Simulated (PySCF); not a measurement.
Job file and geometry (Å, from GFN2-xTB) of an NMR shielding run on `C=[CH][Al]([Br])[Br]`, C₂H₃AlBr₂, GIAO PBE0/pcSseg-1 NMR shielding, non-relativistic, gas phase in PySCF 2.14.0, density-fitted response routines; density fitting, a coarse starting grid and PySCF grid level 2 are the driver's defaults:

```
$ OMP_NUM_THREADS=1 python probes_run.py task.json out

{"job": {"kind": "nmr", "xc": "PBE0", "basis": "pcSseg-1"}, "charge": 0, "multiplicity": 1}
C     -1.434825     0.289576    -0.170035
C     -0.483259    -0.474806     0.365899
Al     1.408699    -0.079602     0.010731
Br     1.935494     1.673879    -1.310456
Br     3.057883    -1.340961     0.895868
H     -1.195255     1.134018    -0.804221
H     -2.490467     0.117934    -0.008421
H     -0.789213    -1.310626     0.996071
```

Q: Write the output of this run.

A: 
```
coarse grid: 38792 points
cycle   1  E = -5467.4537463759  dE = -2.058e+00  |g| = 9.971e-01  |ddm| = 2.844e+00
cycle   2  E = -5467.4562915747  dE = -2.545e-03  |g| = 5.488e-01  |ddm| = 7.721e-01
cycle   3  E = -5467.4966882875  dE = -4.040e-02  |g| = 1.817e-01  |ddm| = 5.868e-01
cycle   4  E = -5467.5056187224  dE = -8.930e-03  |g| = 3.519e-02  |ddm| = 1.884e-01
cycle   5  E = -5467.5057923184  dE = -1.736e-04  |g| = 1.300e-02  |ddm| = 2.996e-02
cycle   6  E = -5467.5058371544  dE = -4.484e-05  |g| = 2.359e-03  |ddm| = 1.117e-02
cycle   7  E = -5467.5058383220  dE = -1.168e-06  |g| = 5.400e-04  |ddm| = 2.472e-03
final grid: 76576 points
cycle   8  E = -5467.5058145913  dE = -4.919e-08  |g| = 5.801e-04  |ddm| = 1.234e-03
cycle   9  E = -5467.5058145725  dE =  1.880e-08  |g| = 6.592e-04  |ddm| = 9.563e-04
cycle  10  E = -5467.5058146313  dE = -5.879e-08  |g| = 1.311e-04  |ddm| = 5.071e-04
cycle  11  E = -5467.5058146357  dE = -4.438e-09  |g| = 1.102e-05  |ddm| = 1.051e-04
cycle  12  E = -5467.5058146358  dE = -3.092e-11  |g| = 1.494e-06  |ddm| = 1.277e-05
converged SCF energy = -5467.5058146358

GIAO shielding tensors (ppm)
atom      isotropic    diamagn.    paramagn.     s11        s22        s33       span
  0 C       29.637     254.252    -224.615   -101.850     25.138    165.624    267.474
  1 C       40.604     256.818    -216.214    -69.031     26.230    164.612    233.643
  2 Al     363.923     794.590    -430.668    330.561    370.604    390.603     60.042
  3 Br    2630.126    3124.899    -494.773   2280.061   2709.615   2900.703    620.642
  4 Br    2552.515    3124.325    -571.810   2251.346   2548.318   2857.882    606.536
  5 H       24.906      31.312      -6.406     21.568     22.791     30.360      8.791
  6 H       24.611      29.221      -4.611     21.984     23.994     27.855      5.871
  7 H       25.073      30.379      -5.306     22.867     24.220     28.131      5.264
```

Relativistic effects, spin–orbit coupling among them, are left out; they matter for Br and for the light atoms bonded to it.

Size and cost of the density-fitted run: 155 basis functions, 23 s wall time on 1 thread of an Arm Neoverse V2, shared host; peak memory 0.7 GiB.
